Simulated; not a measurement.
Molecule: BNH (charge -1, singlet). 
Coordinates optimised at B3LYP-D3(BJ)/def2-TZVP:
```
N
B 1 1.2833
H 1 0.9952 2 163.69
```
Charge -1, spin multiplicity 1.

Basis-set convergence of Hartree-Fock and MP2 correlation energies (hartree) with the program. Conventions: valence correlation only, UHF/UKS for unpaired electrons, spin-orbit terms neglected. Non-relativistic. This anion needs diffuse functions, which these sets lack.

```csv
basis,functions,E(HF),"E(corr, MP2)"
cc-pVDZ,33,-79.65563,-0.24789
cc-pVTZ,74,-79.69082,-0.30650
cc-pVQZ,140,-79.70131,-0.32841
cc-pV5Z,237,___,___
```

Problem. Some entries are withheld; supply them.

Solution. 
- cc-pV5Z, E(HF): -79.70513
- cc-pV5Z, E(corr, MP2): -0.33748
